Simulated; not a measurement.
## One elementary step

Start structure (CH9ClF2OSi2, singlet), relaxed at PBE0-D4/def2-TZVP:

| atom | x (Å) | y (Å) | z (Å) |
| --- | --- | --- | --- |
| Si1 | -0.1165 | -1.2146 | -0.4326 |
| Si2 | -1.1405 | -0.7341 | 1.6295 |
| F3 | 0.0310 | -2.8020 | -0.5528 |
| F4 | 1.4157 | -0.6921 | -0.3778 |
| C5 | -0.8884 | -0.5788 | -1.9792 |
| H6 | 0.8351 | 2.3002 | 0.3152 |
| Cl7 | -0.4718 | 2.5061 | 0.1930 |
| H8 | 2.7833 | 1.8272 | 1.3051 |
| O9 | 2.4162 | 1.8160 | 0.4173 |
| H10 | -0.2213 | 0.0564 | 2.4874 |
| H11 | -1.4397 | -2.0240 | 2.3096 |
| H12 | -2.4093 | 0.0060 | 1.4194 |
| H13 | -0.9435 | 0.5112 | -1.9576 |
| H14 | -0.3046 | -0.8903 | -2.8493 |
| H15 | -1.9019 | -0.9739 | -2.0853 |
| H16 | 2.3562 | 0.8864 | 0.1582 |

The step: CH₆F₂Si₂ ([CH3][Si]([F])([F])[SiH3]) + HCl + H₂O → CH₃ClF₂Si ([CH3][Si]([F])([F])[Cl]) + SiH₄ + H₂O; bonds formed: Si1–Cl7, Si2–H8, H6–O9; bonds broken: Si1–Si2, H6–Cl7, H8–O9. Computed with an electronic-structure code (basis: def2-TZVPP and def2-QZVPP); correlated methods freeze the cores. Extrapolation: Hartree–Fock as exp(−7.88 √X), correlation as X^−2.97. Energies below are by CCSD(T) at an estimated basis limit (MP2 extrapolated from triple and quadruple zeta, plus CCSD(T) − MP2 in triple zeta).

(1) What are the electronic barrier and the energy of the step, from the start structure to the end structure? (Judge from chemistry; the value comes from the calculation.)

No T1 diagnostic of these runs exceeds 0.013.

## Answers

(1) Computed: Barrier 176.6 kJ/mol; step energy -88.7 kJ/mol (downhill); reverse barrier, their difference, 265.3 kJ/mol. Barrier and step energy count from the start structure, the reverse barrier from the end structure.

The saddle point: One imaginary mode of 944i cm⁻¹.
```
   pair  start (Å)  saddle (Å)  end (Å)
Si1–Cl7       3.79        2.36     2.03
 Si2–H8       4.70        1.87     1.49
  H6–O9       1.66        1.01     0.96
Si1–Si2       2.35        2.51     4.22
 H6–Cl7       1.33        2.01     3.13
  H8–O9       0.96        1.23     3.05
```

Zero-point energy (harmonic, PBE0-D4): ZPE is 267.0 kJ/mol at the start and 265.7 kJ/mol at the saddle, so the barrier goes from 176.6 to 175.3 kJ/mol.

Labels in which every atom is bracketed show which atoms are joined, not bond orders.

For scale, one of the runs: CCSD(T)/def2-TZVPP, 376 basis functions, launched by `dft run in.yaml --threads 5 --pin off --events-out ev --progress --plain --max-ram 66560MiB --backend cuda --devices 0, --max-vram 37GiB`. Time: 25 s of wall clock on 5 CPU threads of an AMD EPYC 7R13 and a share of one NVIDIA H100; the host was shared. Peak host memory: 0.93 GiB.
